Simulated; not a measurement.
The numbers below are computed, except where a source is named.
All-electron atom: the neptunium ion Np14+ in [Kr] 4d10 4f14 5s1 5p6 5d10 6s2 (not the ground configuration). Level of theory: scalar-relativistic Kohn-Sham, BLYP, spin-polarised, spherical densities, finite nucleus; open shells are filled with parallel spins first (spin-orbit coupling, left out, can overturn this in heavy ions); Fermi nuclear charge, rms radius 5.7436 fm (a radial shooting solver on a logarithmic mesh with Libxc functionals).

Unscreened Slater integrals over Kohn-Sham orbitals (cm^-1). They are taken over the spin-up orbitals.

F0(6s,6s): 159430
F0(6s,5d): 183630
G2(6s,5d): 32315
F0(6s,5p): 188620
G1(6s,5p): 19086
F0(6s,5s): 192430
G0(6s,5s): 11926
F0(5d,5d): 242080
F2(5d,5d): 129130
F4(5d,5d): 88664
F0(5d,5p): 256310
F2(5d,5p): 135280
G1(5d,5p): 169370
G3(5d,5p): 107440
F0(5d,5s): 266840
G2(5d,5s): 120200
F0(5p,5p): 274340
F2(5p,5p): 148320
F0(5p,5s): 288240
G1(5p,5s): 191330
F0(5s,5s): 305580

Timing: the calculation behind this needed 0.4 s of wall time on one thread (processor not recorded).
